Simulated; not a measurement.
The thorium ion Th34+, configuration [Kr] 4d10 4f10 (the NIST ground configuration).

All-electron calculation, non-relativistic Kohn-Sham, TPSS, spin-polarised, spherical densities, point nucleus; open shells are filled with parallel spins first (spin-orbit coupling, left out, can overturn this in heavy ions); meta-GGA in the generalised Kohn-Sham scheme; relativity is left out, which matters for an element this heavy. Program: a radial shooting solver on a logarithmic mesh with Libxc functionals.

Energy parts (hartree):
| part | energy |
|---|---|
| total | -23782.1300 |
| kinetic | 23778.6606 |
| electron-nucleus | -54030.2473 |
| Hartree | 6844.7078 |
| exchange-correlation | -375.2511 |

Orbitals (lengths in bohr, moments of r in powers of bohr):
| orbital | occ. | eigenvalue (hartree) | <1/r> |
|---|---|---|---|
| 1s up | 1 | -3570.090 | 89.46 |
| 1s down | 1 | -3570.091 | 89.46 |
| 2s up | 1 | -650.0914 | 21.19 |
| 2s down | 1 | -650.0837 | 21.19 |
| 2p up | 3 | -629.7041 | 21.23 |
| 2p down | 3 | -629.6994 | 21.23 |
| 3s up | 1 | -192.6672 | 8.353 |
| 3s down | 1 | -192.4322 | 8.361 |
| 3p up | 3 | -182.8170 | 8.311 |
| 3p down | 3 | -182.6045 | 8.319 |
| 3d up | 5 | -164.5255 | 8.254 |
| 3d down | 5 | -164.3718 | 8.260 |
| 4s up | 1 | -75.59394 | 3.888 |
| 4s down | 1 | -75.34893 | 3.881 |
| 4p up | 3 | -71.05445 | 3.820 |
| 4p down | 3 | -70.80398 | 3.812 |
| 4d up | 5 | -62.69335 | 3.691 |
| 4d down | 5 | -62.42532 | 3.682 |
| 4f up | 7 | -51.40444 | 3.493 |
| 4f down | 3 | -51.08593 | 3.486 |
| 5s up | 0 | -39.57631 | 2.100 |
| 5s down | 0 | -39.47688 | 2.094 |
| 5p up | 0 | -37.53246 | 2.051 |
| 5p down | 0 | -37.43440 | 2.045 |

The highest occupied level is 4f down at -1390.1 eV. Virial ratio -V/T = 2.00015. The density falls to 0.001 e/bohr^3 at r = 1.08 bohr. Summed over all electrons, <r^2> = 4.462 bohr^2, which gives a Langevin (diamagnetic) susceptibility term of -3.53 x 10^-6 cm^3/mol. For comparison, the ionisation energy in NIST's Atomic Spectra Database is 1380 eV (theoretical). In exact Kohn-Sham theory the highest level is minus the ionisation energy, but local and semilocal functionals leave it too shallow, through self-interaction and a potential that decays too fast; potentials with the right tail come closer.

Timing: the calculation behind this took 0.2 s of wall time on one thread (processor not recorded).
